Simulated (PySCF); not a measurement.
A PySCF script (with the pyscf-properties extension) for the NMR shieldings of SMILES [BH3-][P@H+]1C=C(OC)C=C1OC, C₆H₁₂BO₂P, on a GFN2-xTB geometry:

```python
import basis_set_exchange as bse
import numpy as np
from pyscf import gto, dft
from pyscf.prop import nmr

atoms = """
B     2.859194    0.595984    0.311315
P     1.162487    0.445472   -0.598093
C     0.606064   -1.179579   -1.050793
C    -0.615724   -1.438161   -0.508592
O    -1.182251   -2.652892   -0.645461
C    -2.444802   -2.884001   -0.059222
C    -1.222595   -0.319067    0.176614
C    -0.455421    0.795264    0.182901
O    -0.840344    1.955965    0.732859
C     0.093061    3.009534    0.656627
H     3.089294    1.758132    0.420035
H     3.591960    0.029879   -0.437728
H     2.690329    0.024076    1.341591
H     0.985250    1.180692   -1.772876
H     1.212202   -1.911035   -1.552548
H    -2.693165   -3.916784   -0.298187
H    -2.409169   -2.762964    1.027261
H    -3.208955   -2.223105   -0.478275
H    -2.199349   -0.356094    0.626165
H    -0.362732    3.860181    1.160653
H     1.029713    2.737270    1.152753
H     0.304542    3.270617   -0.387849
"""
names = dict.fromkeys(["B", "P", "C", "O", "H"], "pcSseg-1")
basis = {el: gto.basis.parse(bse.get_basis(n, elements=[el], fmt="nwchem")) for el, n in names.items()}
mol = gto.M(atom=atoms, basis=basis, charge=0, verbose=0)
mf = dft.RKS(mol, xc="PBE0")
mf.grids.level = 2
mf.grids.alignment = dft.numint.BLKSIZE   # the property module wants whole blocks of grid points
mf.conv_tol = 1e-9
mf.kernel()

calc = nmr.RKS(mf)   # GIAO
C = mf.mo_coeff
Co = C[:, mf.mo_occ > 0]
resp = mf.gen_response(singlet=True, hermi=2)
def vind(x):   # induced exchange potential for any number of trial vectors
    d = np.einsum("pi,xij,qj->xpq", C, 2 * x.reshape(-1, C.shape[1], Co.shape[1]), Co, optimize=True)
    return np.einsum("xpq,pi,qj->xij", resp(d - d.transpose(0, 2, 1)), C, Co, optimize=True).ravel()
mo1, _ = nmr.rhf.solve_mo1(calc, with_cphf=vind)
sigma = calc.kernel(mo1)
for i, s in enumerate(sigma):   # ppm
    print("%2d %-2s %9.2f" % (i, mol.atom_pure_symbol(i), np.trace(s) / 3))
```

**Question.** What does it print?

**Answer.** 
```
 0 B     149.12
 1 P     358.66
 2 C     103.81
 3 C      11.55
 4 O     217.82
 5 C     129.01
 6 C      76.92
 7 C       5.03
 8 O     202.64
 9 C     125.82
10 H      30.75
11 H      30.43
12 H      30.82
13 H      25.81
14 H      27.21
15 H      27.59
16 H      27.84
17 H      27.88
18 H      25.58
19 H      27.55
20 H      27.26
21 H      28.10
```

These numbers come from an equivalent density-fitted implementation of the same equations, which agrees with the script to about 0.01 ppm for H and up to a few tenths of a ppm for heavy atoms, so last digits may differ.

Size and cost of the density-fitted run: 237 basis functions, of the order of 2.5 core-minutes.
